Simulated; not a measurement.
`N[SiH2]CBO`. Total charge 0; spin multiplicity 1.

```json
{"atom": "N1", "x (Å)": "-1.398", "y (Å)": "0.897", "z (Å)": "1.416"}
{"atom": "Si2", "x (Å)": "0.014", "y (Å)": "-0.080", "z (Å)": "1.308"}
{"atom": "C3", "x (Å)": "0.270", "y (Å)": "-1.016", "z (Å)": "-0.308"}
{"atom": "B4", "x (Å)": "0.421", "y (Å)": "-0.060", "z (Å)": "-1.516"}
{"atom": "O5", "x (Å)": "1.668", "y (Å)": "0.279", "z (Å)": "-1.939"}
{"atom": "H6", "x (Å)": "-1.472", "y (Å)": "1.751", "z (Å)": "0.888"}
{"atom": "H7", "x (Å)": "-2.302", "y (Å)": "0.472", "z (Å)": "1.539"}
{"atom": "H8", "x (Å)": "-0.077", "y (Å)": "-1.081", "z (Å)": "2.405"}
{"atom": "H9", "x (Å)": "1.186", "y (Å)": "0.810", "z (Å)": "1.524"}
{"atom": "H10", "x (Å)": "1.164", "y (Å)": "-1.633", "z (Å)": "-0.162"}
{"atom": "H11", "x (Å)": "-0.603", "y (Å)": "-1.668", "z (Å)": "-0.415"}
{"atom": "H12", "x (Å)": "-0.532", "y (Å)": "0.428", "z (Å)": "-2.072"}
{"atom": "H13", "x (Å)": "1.661", "y (Å)": "0.902", "z (Å)": "-2.669"}
```

List the harmonic frequencies (cm⁻¹, unscaled) at PBE0-D4/def2-TZVP. (Best estimate.)

The program gave: 43, 87, 134, 161, 277, 357, 386, 508, 587, 666, 683, 782, 848, 878, 896, 909, 933, 959, 989, 1062, 1085, 1204, 1370, 1433, 1585, 2211, 2217, 2540, 3044, 3108, 3607, 3700, 3894.

Is this a minimum?

Yes, all 33 modes are real.

Give the ideal-gas thermochemistry at 298.15 K and 1 bar (rigid rotor, harmonic oscillator; point group C1, symmetry number 1).

Zero-point energy 258.0 kJ/mol; H(298) − E = 281.6 kJ/mol; entropy 365.8 J/(mol·K), of which translation 164.8, rotation 112.5, vibration 88.4; G(298) − E = 172.6 kJ/mol. Modes under 100 cm⁻¹ are hindered rotations or soft bends, so the harmonic entropy is rough.

And at 400, 500, 600, 800 and 1000 K?


| T (K) | H − E (kJ/mol) | S (J/mol/K) | G − E (kJ/mol) |
| --- | --- | --- | --- |
| 400 | 295.7 | 406.3 | 133.2 |
| 500 | 312.1 | 442.7 | 90.7 |
| 600 | 330.4 | 476.0 | 44.8 |
| 800 | 371.4 | 534.8 | -56.5 |
| 1000 | 416.8 | 585.4 | -168.6 |

Wall-clock times of runs on this molecule (13 atoms): PBE0-D4/def2-TZVP relaxation, 57 s; PBE0-D4/def2-TZVP vibrational analysis, 3.1 min. They ran on 4 threads of Arm Neoverse V2. The hosts were shared, so the times are rough. The program was a development build.
